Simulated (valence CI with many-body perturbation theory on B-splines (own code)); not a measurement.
**Level structure of Ra49+**

Computed by relativistic CI+MBPT: three valence electrons over a frozen Dirac-Fock core [Kr], a basis of 9 s, 9 p, 10 d, 8 f, 5 g, 3 h, 1 i functions for each j, with the one-electron correlation potential Σ1 (screened to all orders), the two-electron term Σ2, the three-electron term Σ3, Breit, model QED; selected single and double excitations, second order for the rest (own B-spline code, finite nucleus).

No measured spectrum was set against this ion. As an estimate, large intervals hold to a few tenths of a per cent, small ones and those within an open d or f shell to about a per cent. Only levels of the ground parity were solved; by the run's estimate the other parity begins above the list, which can be wrong where configurations are misplaced.

Levels 1 to 19 of 19, with energies above the lowest level, (4d3/2^3) J=3/2. "Leading %" is the weight of the configuration and term that name the level; weights of strongly mixed levels are sums over their largest components and can fall short. In the jj column 3d3/2^4 stands for four electrons in 3d with j = 3/2. Lifetimes count E1, E2, E3, M1 and M2 decay at the calculated energies, and are blank where another channel may lead or the interval is too uncertain; long ones can be off by a factor of two.

```
No.  Configuration  Term     J  E (cm⁻¹)  Leading %  Lifetime  Second component      g             Leading jj
  1            4d³    ⁴F   3/2         0         42                 41 % 4d³ ²D  0.740         4d3/2^3 (99 %)
  2            4d³    ⁴F   5/2    341400         80   1.11 μs       18 % 4d³ ²D  1.059   4d3/2^2 4d5/2 (99 %)
  3            4d³    ⁴P   3/2    363870         38   1.42 μs       33 % 4d³ ⁴F  1.165   4d3/2^2 4d5/2 (99 %)
  4            4d³    ²H   9/2    384140         48    4870 s       41 % 4d³ ²G  1.031  4d3/2^2 4d5/2 (100 %)
  5            4d³    ²G   7/2    384420         50    682 μs       28 % 4d³ ⁴F  1.036   4d3/2^2 4d5/2 (98 %)
  6            4d³    ⁴P   1/2    386200         57   3.78 μs       43 % 4d³ ²P  1.797  4d3/2^2 4d5/2 (100 %)
  7            4d³    ²D   5/2    479730         48   13.3 μs       28 % 4d³ ⁴P  1.221   4d3/2^2 4d5/2 (98 %)
  8            4d³    ⁴F   7/2    718440         70    637 ns       28 % 4d³ ²G  1.132   4d3/2 4d5/2^2 (99 %)
  9            4d³    ⁴F   9/2    739570         49   1.08 μs       40 % 4d³ ²H  1.133   4d3/2 4d5/2^2 (99 %)
 10            4d³    ⁴P   3/2    756180         40    565 ns       37 % 4d³ ²D  1.105  4d3/2 4d5/2^2 (100 %)
 11            4d³    ²P   1/2    768530         57    847 ns       43 % 4d³ ⁴P  1.527  4d3/2 4d5/2^2 (100 %)
 12            4d³    ⁴P   5/2    770950         45   1.01 μs       33 % 4d³ ²D  1.319   4d3/2 4d5/2^2 (98 %)
 13            4d³    ²H  11/2    777940        100   2.77 μs                    1.084  4d3/2 4d5/2^2 (100 %)
 14            4d³    ²F   5/2    810140         43   1.72 μs       43 % 4d³ ²D  1.083   4d3/2 4d5/2^2 (99 %)
 15            4d³    ²F   7/2    811070         76   2.18 μs       22 % 4d³ ²G  1.082   4d3/2 4d5/2^2 (99 %)
 16            4d³    ²D   3/2    891500         82   1.19 μs       13 % 4d³ ²P  0.864   4d3/2 4d5/2^2 (98 %)
 17            4d³    ²G   9/2   1116000         48    553 ns       40 % 4d³ ⁴F  1.171         4d5/2^3 (99 %)
 18            4d³    ²P   3/2   1167400         44    530 ns       39 % 4d³ ²D  1.158         4d5/2^3 (98 %)
 19            4d³    ²D   5/2   1208300         58    457 ns       22 % 4d³ ²F  1.172         4d5/2^3 (98 %)
```

The ionisation energy to 4d² ³F2 of the next ion comes out as 2733 eV (NIST: 2731 ± 4 eV (theoretical)). All 19 levels together are meant to be complete up to 1256600 cm⁻¹.

Time and hardware: the calculation behind this took 48 s of wall time on one thread of Arm Neoverse V2. The host was shared with other jobs, which can slow a run.
